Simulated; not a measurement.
Reactions of `S[SiH](Cl)[O][GaH2]`.

Gas-phase electronic energies from the program, PBE0-D4/def2-TZVP geometries. CBS: MP2 limit from def2 TZ/QZ plus the TZ coupled-cluster correction, frozen cores. This one scheme is used for every species. DFT in def2-TZVPP. B3LYP here is the variant with VWN-RPA as its local correlation; programs differ in this. def2 core potentials past Kr. For Ga, Sb outer-core shells are correlated without core-valence functions, which leaves a few kJ/mol of doubt a bond. Scalar relativity is left out up to krypton. One conformer a species, not always the lowest.

```tsv
reaction	CCSD(T)/CBS(def2) (kJ/mol)
`S[SiH](Cl)[O][GaH2]` + HCl → `S[SiH](Cl)Cl` + `[OH][GaH2]`	35
`S[SiH](Cl)[O][GaH2]` + `OB[SiH3]` → `O[BH][GaH2]` + `[SiH3]O[SiH](S)Cl`	?
`S[SiH](Cl)[O][GaH2]` + `CNC` → `C[N](C)[GaH2]` + `O[SiH](S)Cl`	?
`S[SiH](Cl)[O][GaH2]` → `[OH][GaH2]` + `S[Si]Cl`	264
`S[SiH](Cl)[O][GaH2]` + CH₃OH → `CO[SiH](S)Cl` + `[OH][GaH2]`	24
`S[SiH](Cl)[O][GaH2]` + `[SiH3][O][SbH2]` → `[GaH2][O][SbH2]` + `[SiH3]O[SiH](S)Cl`	10
```

Q: Fill in the missing values. (An estimate is asked.)

A: The calculation gave: `S[SiH](Cl)[O][GaH2]` + `OB[SiH3]` → `O[BH][GaH2]` + `[SiH3]O[SiH](S)Cl`: -7.8 kJ/mol; `S[SiH](Cl)[O][GaH2]` + `CNC` → `C[N](C)[GaH2]` + `O[SiH](S)Cl`: +32.9 kJ/mol.

Largest T1 diagnostic: 0.016, for `[GaH2][O][SbH2]`.

Wall-clock times of runs on species here (2 to 12 atoms): PBE0-D4/def2-TZVPP single point (15 runs), 0.2 to 7.5 s each on 2 to 4 threads; PBE0-D4/def2-TZVP vibrational analysis (14 runs), 1.5 s to 2.8 min each on 2 to 4 threads, plus one NVIDIA H100 GPU for one of the runs. They ran on various AMD EPYC, Arm Neoverse and Intel Xeon processors (where recorded). Some hosts and some GPUs were shared with other jobs. The program was a development build.
